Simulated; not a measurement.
Program: an electronic-structure code. Geometries: PBE0-D4/def2-TZVP. ΔE: electronic, gas phase. CCSD(T)/CBS adds triple-zeta CCSD(T) − MP2 to the extrapolated MP2 energy (def2 sets, frozen cores). This one scheme is used for every species. DFT in def2-TZVPP. Scalar relativity is left out up to krypton. Each species was taken in one conformer, which may not be the lowest.

`C[N](C)[Zn][O][SiH3]` + HCl → `C[N](C)[Zn][Cl]` + `O[SiH3]`  (ligand exchange at a Zn–O bond)

`C[N](C)[Zn][O][SiH3]`:

Cartesian coordinates in Å:
```
C 2.204 -0.891 0.216
N 0.863 -0.904 -0.303
C 0.770 -1.557 -1.581
Zn -0.484 0.038 0.422
O -1.830 0.864 1.203
Si -2.668 2.252 1.193
H 2.252 -0.407 1.194
H 2.592 -1.914 0.340
H 2.906 -0.361 -0.449
H 1.389 -1.066 -2.349
H 1.108 -2.604 -1.518
H -0.259 -1.572 -1.950
H -1.842 3.400 0.713
H -3.141 2.567 2.568
H -3.859 2.155 0.301
```

HCl:

Z-matrix (Å, degrees):
```
Cl
H 1 1.279
```

`C[N](C)[Zn][Cl]`:

Cartesian coordinates in Å:
```
C -0.779 0.836 -0.709
N 0.168 -0.038 -0.070
C -0.333 -0.601 1.155
Zn 1.808 -0.382 -0.727
Cl 3.713 -0.783 -1.492
H -1.053 1.684 -0.061
H -1.713 0.309 -0.962
H -0.379 1.252 -1.637
H -0.587 0.180 1.890
H 0.401 -1.262 1.624
H -1.247 -1.194 0.988
```

`O[SiH3]`:

Z-matrix (Å, degrees):
```
Si
O 1 1.648
H 1 1.489 2 111.7
H 1 1.489 2 111.7 3 120.9
H 1 1.481 2 105.9 3 -119.6
H 2 0.957 1 117.9 3 -60.5
```

```
             level  ΔE (kJ/mol)
         revPBE-D4        -71.4
          BHLYP-D4        -76.8
           ωB97M-V        -75.5
RPA@PBE/def2-TZVPP        -58.3
       HF/def2-SVP        -76.0
     CCSD/def2-SVP        -52.8
  CCSD(T)/def2-SVP        -50.9
     MP2/CBS(def2)        -72.6
```

Question: What does CCSD(T)/CBS give? (An estimate is asked.)

Answer: The calculation gave: -72.5 kJ/mol. The listed levels differ from it by 1.1, -4.3, -3.0, 14.2, -3.5, 19.7, 21.6, -0.1 kJ/mol.

Largest T1 diagnostic among the species: 0.015.

From r2SCAN to r2SCAN0 (25 % exact exchange), in def2-TZVPP and without D4, ΔE moves by −4.9 kJ/mol. The D4 term adds +3.3 kJ/mol with B3LYP and +2.0 kJ/mol with PBE0; it sums over pairs of atoms, weighted by their polarisabilities, and B3LYP, whose exchange is more repulsive, gets the larger term.

B3LYP here is the variant with VWN-RPA as its local correlation; programs differ in this.

Wall times of runs on species here (2 to 15 atoms): CCSD(T)/def2-SVP single point (2 runs), 0.1 to 0.4 s each on 2 threads; PBE0-D4/def2-TZVPP single point (4 runs), 0.2 to 3.1 s each on 2 to 8 threads, plus one NVIDIA H100 GPU for one of the runs; B97M-V/def2-TZVPP single point (4 runs), 0.7 to 7 s each on 2 to 8 threads, plus one NVIDIA H100 GPU for one of the runs; PBE0-D4/def2-TZVP vibrational analysis (4 runs), 1.5 s to 2.9 min each on 2 to 8 threads, plus one NVIDIA H100 GPU for one of the runs. They ran on AMD EPYC 7R13 or Arm Neoverse V2 (where recorded). Some hosts and some GPUs were shared, and the program was a development build.
